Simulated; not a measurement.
Born–Oppenheimer molecular dynamics of CH9OPSi2 (14 atoms, charge 0, multiplicity 1). It goes on from the last frame of an earlier run, with new velocities.

All numbers below come from an electronic-structure code, RKS PBE-D4/STO-3G.

* ensemble: NVE (velocity Verlet)
* time step: 0.5 fs
* steps asked: 103
* starting velocities drawn for: 300 K
* seed: 309934

First frame:

```xyz
14
Properties=species:S:1:pos:R:3
C -1.785 0.870 -0.323
Si -0.378 -0.369 -0.311
P -0.397 -1.817 1.387
Si 1.681 0.595 -0.488
O 2.078 1.768 0.760
H -2.671 0.510 -0.859
H -2.067 1.219 0.694
H -1.438 1.773 -0.853
H -0.525 -1.098 -1.483
H 0.733 -2.553 0.989
H -1.268 -2.577 0.612
H 2.677 -0.461 -0.549
H 1.772 1.336 -1.734
H 2.185 1.156 1.599
```

Question: What does the run give?

Answer: The run went to its last step.

```
steps done                                               : 103
time covered                                             : 51.5 fs
mean temperature over the second half                    : 260 K
spread of the potential energy over the second half      : 4.3 meV per atom
mean potential energy of the second half above the start : 4.4 meV per atom
```

The conserved energy stayed within 0.065 meV per atom of its start (net change -0.024 meV per atom), so the integration is sound. A run of 0.051 ps of so small a system gives no equilibrium averages. Limits of this set-up: minimal basis.

Question: What happens to the structure?

Answer: The same pairs are bonded in the first frame and the last. Pairs count as bonded within 1.25 times the sum of covalent radii (0.12 Å more for H–H). Another seed would give other details.

Question: How do temperature and energy run in time?

Answer: 
```csv
time (fs),T (K),potential energy less start (eV),conserved less start (meV/atom)
0,300,0.000,0.00
4,315,-0.023,-0.04
8,245,0.086,0.04
12,231,0.107,0.00
16,187,0.175,0.01
20,229,0.110,0.03
24,340,-0.063,-0.04
28,312,-0.019,0.01
32,227,0.113,0.04
36,237,0.098,0.03
40,273,0.042,0.04
44,256,0.068,-0.01
48,234,0.103,0.02
```

Run time: 9.5 min on 1 thread of Intel(R) Xeon(R) Platinum 8259CL CPU @ 2.50GHz (Skylake/Cascade Lake), on a shared host, peak memory 0.12 GiB.
